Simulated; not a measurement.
Values are calculated unless marked as measured or tabulated.
Pu IV, configuration [Rn] 5f5.

Code: a radial shooting solver on a logarithmic mesh with Libxc functionals. Model: Dirac Kohn-Sham, BLYP, spin-unpolarised, spherical densities, point nucleus; open shells are shared between the two j in proportion to 2j + 1.

Energy parts (hartree):
| part | energy |
|---|---|
| total | -29691.9143 |
| kinetic | 36902.5935 |
| electron-nucleus | -77045.0673 |
| Hartree | 10949.5662 |
| exchange-correlation | -499.0066 |

Orbitals (lengths in bohr, moments of r in powers of bohr):
| orbital | occ. | eigenvalue (hartree) | <r^2> | small-component weight |
|---|---|---|---|---|
| 1s1/2 | 2 | -4488.570 | 0.0002456 | 1.34e-01 |
| 2s1/2 | 2 | -845.8907 | 0.003608 | 3.18e-02 |
| 2p1/2 | 2 | -816.0016 | 0.002476 | 3.19e-02 |
| 2p3/2 | 4 | -659.2265 | 0.003639 | 2.67e-02 |
| 3s1/2 | 2 | -215.6920 | 0.02336 | 1.09e-02 |
| 3p1/2 | 2 | -202.1583 | 0.02095 | 1.09e-02 |
| 3p3/2 | 4 | -165.8268 | 0.02705 | 9.36e-03 |
| 3d3/2 | 4 | -144.6801 | 0.02024 | 9.26e-03 |
| 3d5/2 | 6 | -137.4045 | 0.02186 | 8.88e-03 |
| 4s1/2 | 2 | -56.33832 | 0.1079 | 4.00e-03 |
| 4p1/2 | 2 | -50.21266 | 0.1074 | 3.90e-03 |
| 4p3/2 | 4 | -40.63636 | 0.1344 | 3.31e-03 |
| 4d3/2 | 4 | -30.96887 | 0.1331 | 3.10e-03 |
| 4d5/2 | 6 | -29.22162 | 0.1416 | 2.96e-03 |
| 4f5/2 | 6 | -16.50173 | 0.1335 | 2.62e-03 |
| 4f7/2 | 8 | -16.03788 | 0.1376 | 2.56e-03 |
| 5s1/2 | 2 | -13.35054 | 0.4571 | 1.32e-03 |
| 5p1/2 | 2 | -10.93551 | 0.4946 | 1.22e-03 |
| 5p3/2 | 4 | -8.60443 | 0.6196 | 1.01e-03 |
| 5d3/2 | 4 | -5.08306 | 0.7757 | 8.12e-04 |
| 5d5/2 | 6 | -4.73586 | 0.8289 | 7.67e-04 |
| 6s1/2 | 2 | -2.74987 | 2.191 | 3.24e-04 |
| 6p1/2 | 2 | -2.03893 | 2.717 | 2.61e-04 |
| 6p3/2 | 4 | -1.64817 | 3.556 | 2.00e-04 |
| 5f5/2 | 2.14286 | -1.04933 | 1.996 | 3.67e-04 |
| 5f7/2 | 2.85714 | -1.00761 | 2.106 | 3.51e-04 |

The highest occupied level is 5f7/2 at -27.418 eV. For comparison, the ionisation energy in NIST's Atomic Spectra Database is 35.0 eV (semi-empirical). In exact Kohn-Sham theory the highest level is minus the ionisation energy, but local and semilocal functionals leave it too shallow, through self-interaction and a potential that decays too fast; potentials with the right tail come closer. Summed over all electrons, <r^2> = 51.48 bohr^2, which gives a Langevin (diamagnetic) susceptibility term of -40.8 x 10^-6 cm^3/mol. The density falls to 0.001 e/bohr^3 at r = 3.55 bohr.

Run on one thread of a shared host, so times are rough (Arm Neoverse N1): 0.29 s of CPU time, 0.29 s wall, 15 iterations on 2546 mesh points.

Beside tabulated values, note that spin-unpolarised runs miss the spin-polarisation part of the exchange energy of open shells.
